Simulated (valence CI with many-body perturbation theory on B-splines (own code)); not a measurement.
# Ts LXXXVI: key properties

Computed by relativistic CI+MBPT: four valence electrons over a frozen Dirac-Fock core [Ar] 3d10, a basis of 11 s, 11 p, 9 d, 7 f, 5 g, 2 h, 1 i functions for each j, with the one-electron correlation potential Σ1, the two-electron term Σ2, the three-electron term Σ3, Breit, model QED; selected CI, second order for the rest (own B-spline code, finite nucleus).

No measured spectrum was set against this ion. As an estimate, large intervals hold to a few tenths of a per cent, small ones and those within an open d or f shell to about a per cent. The start configuration was taken from a lighter ion of the sequence.

Levels are named by their leading jj configuration (3d3/2^4 stands for four electrons in 3d with j = 3/2), which in mixed levels can hold well under half, so a name can repeat and another be missing.

Rates and lifetimes use the calculated energies. Strong lines usually hold to 10 to 20 %, long lifetimes can be off by a factor of two.

What is the ground level?

(4s^2 4p1/2^2) J=0, composition 67 % 4s²4p² ³P + 33 % 4s²4p² ¹S.

Where does the other parity begin?

At (4s 4p1/2^2 4p3/2) J=2, 107.50 Ry.

How well does LS coupling describe the low levels?

Among the lowest 20 levels the leading LS term, summed over configurations, holds 51 % on average. For single configurations the figures are 50 % in LS and 99 % in jj coupling. Terms mix most in the J = 2 level at 148.55 Ry, where the leading one holds 26 %.

Name the longest-lived excited levels whose lifetime is computed, and their main decay.

(4s^2 4p1/2 4p3/2) J=2 at 91.76 Ry lives 278 ps, mostly by E2 to (4s^2 4p1/2^2) J=0; (4s^2 4p1/2 4p3/2) J=1 at 91.25 Ry lives 105 ps, mostly by M1 to (4s^2 4p1/2^2) J=0.

What are the static dipole polarisabilities of the lowest levels?

(4s^2 4p1/2^2) J=0 0.00137 bohr³, of which the core gives 0.000223.

The calculation behind this took 4.7 min of wall time on one thread of AMD EPYC 7R43 (Zen 3). The host was shared with other jobs.
